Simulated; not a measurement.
Reaction (formal exchange of groups at the Si–F bond): `B[SiH](F)Cl` + `CC(C)=CF` → `B[SiH](C)Cl` + `C/C(F)=C\F`

Program: an electronic-structure code. Geometries: PBE0-D4/def2-TZVP. ΔE: electronic, gas phase. CCSD(T)/CBS adds triple-zeta CCSD(T) − MP2 to the extrapolated MP2 energy (def2 sets, frozen cores). Functionals use def2-TZVPP. B3LYP here is the variant with VWN-RPA as its local correlation; programs differ in this.

| level | ΔE (kcal/mol) | difference from CCSD(T)/CBS |
| --- | --- | --- |
| PBE-D4 | 40.0 | -5.7 |
| r2SCAN-D4 | 42.5 | -3.2 |
| B3LYP-D4 | 43.1 | -2.6 |
| ωB97X-V | 42.7 | -3.0 |
| B2PLYP | 44.8 | -0.9 |
| PBE | 40.0 | -5.7 |
| PBE0 | 41.5 | -4.2 |
| B3LYP | 43.0 | -2.7 |
| MP2/def2-TZVPP | 47.3 | 1.6 |
| CCSD(T)/def2-TZVPP | 44.9 | -0.8 |
| HF/def2-QZVPP | 46.7 | 1.0 |
| MP2/def2-QZVPP | 47.9 | 2.2 |
| SCS-MP2/def2-QZVPP | 47.4 | 1.7 |
| HF/CBS(def2) | 46.8 | 1.1 |
| MP2/CBS(def2) | 48.1 | 2.4 |
| CCSD/CBS(def2) | 46.1 | 0.4 |
| CCSD(T)/CBS | 45.7 | 0 |

Largest T1 diagnostic among the species: 0.012.

From PBE to PBE0 (25 % exact exchange), in def2-TZVPP and without D4, ΔE moves by +1.6 kcal/mol.

CCSD(T)/CBS has its own doubt, a few kJ/mol and more with outer-core shells, so smaller differences from it don't rank the levels.

Wall-clock times of runs on species here (7 to 12 atoms): PBE-D4/def2-TZVPP single point (4 runs), 1.6 to 3.5 s each on 2 to 4 threads; PBE0-D4/def2-TZVP vibrational analysis (3 runs), 67 s to 2.7 min each on 2 threads. They ran on Arm Neoverse V2 or Intel Xeon Platinum 8488C (where recorded). Some hosts were shared, so the times are rough. The program was a development build.
